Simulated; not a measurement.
All-electron atom: the thorium ion Th2+ in [Rn] 5f1 6d1.

Method: scalar-relativistic Kohn-Sham, BLYP, spin-polarised, spherical densities, finite nucleus; open shells are filled with parallel spins first (spin-orbit coupling, left out, can overturn this in heavy ions); Fermi nuclear charge, rms radius 5.7848 fm; computed with a radial shooting solver on a logarithmic mesh with Libxc functionals.

Energy parts (hartree):
total: -26434.0284
kinetic: 30778.4296
electron-nucleus: -66602.8108
Hartree: 9844.7170
exchange-correlation: -454.3642

Orbitals (lengths in bohr, moments of r in powers of bohr; <r^-3> diverges for s and p1/2):
orbital  occ.  eigenvalue (hartree)       <r^4>  <r^-3>
1s down     1             -4039.780   2.202e-07       -
1s up       1             -4039.780   2.202e-07       -
2s up       1             -749.4688  0.00003047       -
2s down     1             -749.4682  0.00003047       -
2p up       3             -627.7315  0.00002714   43290
2p down     3             -627.7311  0.00002714   43290
3s up       1             -188.0650    0.001077       -
3s down     1             -188.0624    0.001077       -
3p up       3             -154.0547    0.001264   10410
3p down     3             -154.0519    0.001264   10410
3d up       5             -123.4294   0.0009739    1180
3d down     5             -123.4271   0.0009739    1180
4s up       1             -47.49356     0.02209       -
4s down     1             -47.49143     0.02209       -
4p up       3             -36.36727     0.03039    2702
4p down     3             -36.36545     0.03039    2702
4d up       5             -24.79358     0.03863   277.6
4d down     5             -24.79158     0.03862   277.6
4f up       7             -12.40038     0.04690   61.16
4f down     7             -12.39747     0.04686   61.16
5s up       1             -10.69795      0.4162       -
5s down     1             -10.68781      0.4155       -
5p up       3              -7.30906      0.6884   617.2
5p down     3              -7.29578      0.6867   618.2
5d up       5              -3.65755       1.491   50.54
5d down     5              -3.64036       1.483   50.68
6s up       1              -2.05920       10.32       -
6s down     1              -2.03261       10.26       -
6p up       3              -1.25353       24.28   98.74
6p down     3              -1.22413       24.35   99.21
6d up       1              -0.51419       139.6   4.444
5f up       1              -0.50802       26.44   4.017
6d down     0              -0.48839       152.4   4.277
5f down     0              -0.48239       27.29   4.055

The highest occupied level is 5f up at -13.824 eV. For comparison, the ionisation energy in NIST's Atomic Spectra Database is 18.32 eV (semi-empirical). In exact Kohn-Sham theory the highest level is minus the ionisation energy, but local and semilocal functionals leave it too shallow, through self-interaction and a potential that decays too fast; potentials with the right tail come closer.

Run time: the calculation behind this took 0.46 s on one thread (processor not recorded).
